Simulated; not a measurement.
Reactions of CH3NOSi (`N#CO[SiH3]`).

Calculated with an electronic-structure code (gas phase, PBE0-D4/def2-TZVP geometries, no zero-point term in ΔE). CBS: MP2 limit from def2 TZ/QZ plus the TZ coupled-cluster correction, frozen cores. This one scheme is used for every species. Functionals use def2-TZVPP. B3LYP here is the variant with VWN-RPA as its local correlation; programs differ in this. For Ge outer-core shells are correlated without core-valence functions, which leaves a few kJ/mol of doubt a bond. Scalar relativity is left out up to krypton. One conformer a species, not always the lowest.

```json
{"reaction": "`N#CO[SiH3]` + `[OH][Ge][OH]` → `[OH][Ge][O][SiH3]` + `N#CO`", "r2SCAN-D4 (kJ/mol)": "-17", "ωB97M-V (kJ/mol)": "-16", "B3LYP-D4 (kJ/mol)": "-15", "ωB97X-V (kJ/mol)": "-15", "CCSD(T)/CBS(def2) (kJ/mol)": "-15"}
{"reaction": "`N#CO[SiH3]` + `FBF` → `N#CB(F)F` + silanol", "r2SCAN-D4 (kJ/mol)": "-98", "ωB97M-V (kJ/mol)": "-104", "B3LYP-D4 (kJ/mol)": "-96", "ωB97X-V (kJ/mol)": "-97", "CCSD(T)/CBS(def2) (kJ/mol)": "-109"}
{"reaction": "`N#CO[SiH3]` + `C=C[Si](O)(O)O` → `C=C[Si](O)(O)O[SiH3]` + `N#CO`", "r2SCAN-D4 (kJ/mol)": "-11", "ωB97M-V (kJ/mol)": "-12", "B3LYP-D4 (kJ/mol)": "-13", "ωB97X-V (kJ/mol)": "-12", "CCSD(T)/CBS(def2) (kJ/mol)": "-11"}
{"reaction": "`N#CO[SiH3]` + `OCO` → `N#COCO` + silanol", "r2SCAN-D4 (kJ/mol)": "2", "ωB97M-V (kJ/mol)": "5", "B3LYP-D4 (kJ/mol)": "5", "ωB97X-V (kJ/mol)": "6", "CCSD(T)/CBS(def2) (kJ/mol)": "6"}
{"reaction": "`N#CO[SiH3]` + `C#CN` → `C#CN[SiH3]` + `N#CO`", "r2SCAN-D4 (kJ/mol)": "41", "ωB97M-V (kJ/mol)": "41", "B3LYP-D4 (kJ/mol)": "42", "ωB97X-V (kJ/mol)": "42", "CCSD(T)/CBS(def2) (kJ/mol)": "41"}
{"reaction": "`N#CO[SiH3]` + `FBN[SiH3]` → `FBN([SiH3])[SiH3]` + `N#CO`", "r2SCAN-D4 (kJ/mol)": "46", "ωB97M-V (kJ/mol)": "44", "B3LYP-D4 (kJ/mol)": "49", "ωB97X-V (kJ/mol)": "46", "CCSD(T)/CBS(def2) (kJ/mol)": "45"}
{"reaction": "`N#CO[SiH3]` + `NC(O)(F)F` → `OC(F)(F)N[SiH3]` + `N#CO`", "r2SCAN-D4 (kJ/mol)": "43", "ωB97M-V (kJ/mol)": "41", "B3LYP-D4 (kJ/mol)": "44", "ωB97X-V (kJ/mol)": "42", "CCSD(T)/CBS(def2) (kJ/mol)": "45"}
{"reaction": "`N#CO[SiH3]` + `[OH][Al]([O][SiH3])[O][SiH3]` → `[SiH3][O][Al]([O][SiH3])[O][SiH3]` + `N#CO`", "r2SCAN-D4 (kJ/mol)": "-17", "ωB97M-V (kJ/mol)": "-17", "B3LYP-D4 (kJ/mol)": "-18", "ωB97X-V (kJ/mol)": "-17", "CCSD(T)/CBS(def2) (kJ/mol)": "-16"}
```

Largest T1 diagnostic: 0.015, for `[OH][Ge][OH]`.

Wall-clock times of runs on species here (4 to 16 atoms): PBE0-D4/def2-TZVPP single point (19 runs), 0.6 to 5 s each on 2 to 8 threads, plus one NVIDIA H100 GPU for 2 of the runs; wB97X-V/def2-TZVPP single point (19 runs), 1.6 to 10 s each on 2 to 8 threads, plus one NVIDIA H100 GPU for 2 of the runs; B97M-V/def2-TZVPP single point (16 runs), 1.4 to 11 s each on 2 to 8 threads, plus one NVIDIA H100 GPU for one of the runs; PBE0-D4/def2-TZVP vibrational analysis (16 runs), 14 s to 3.7 min each on 2 to 8 threads, plus one NVIDIA H100 GPU for one of the runs. They ran on various AMD EPYC, Arm Neoverse and Intel Xeon processors (where recorded). Some hosts and some GPUs were shared with other jobs. The program was a development build.
